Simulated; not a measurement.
Gas-phase electronic energies from the program, PBE0-D4/def2-TZVP geometries. CCSD(T)/CBS adds triple-zeta CCSD(T) − MP2 to the extrapolated MP2 energy (def2 sets, frozen cores). DFT in def2-TZVPP. B3LYP here is the variant with VWN-RPA as its local correlation; programs differ in this. Each species was taken in one conformer, which may not be the lowest.

Consider the redistribution: `BC(F)BC` + `CC(F)[SiH2]F` → `CBC(C)F` + `BC(F)[SiH2]F`.

```csv
level,ΔE (kcal/mol),difference from CCSD(T)/CBS
B3LYP-D4,0.0,-0.1
ωB97X-V,0.2,0.1
ωB97M-V,0.1,0.0
r2SCAN,-0.1,-0.2
MP2/def2-TZVPP,0.2,0.1
CCSD/def2-TZVPP,0.1,0.0
CCSD(T)/def2-TZVPP,0.1,0.0
HF/CBS(def2),0.0,-0.1
MP2/CBS(def2),0.2,0.1
CCSD/CBS(def2),0.1,0.0
CCSD(T)/CBS,0.1,0
```

Largest T1 diagnostic among the species: 0.013.

CCSD(T)/CBS has its own doubt, a few kJ/mol and more with outer-core shells, so smaller differences from it don't rank the levels.

Wall times of runs on species here: CCSD(T)/def2-TZVPP single point (4 runs), 1.9 to 2.9 min each. They ran on 4 threads of Arm Neoverse V1 or Arm Neoverse V2. Shared hosts; development build.
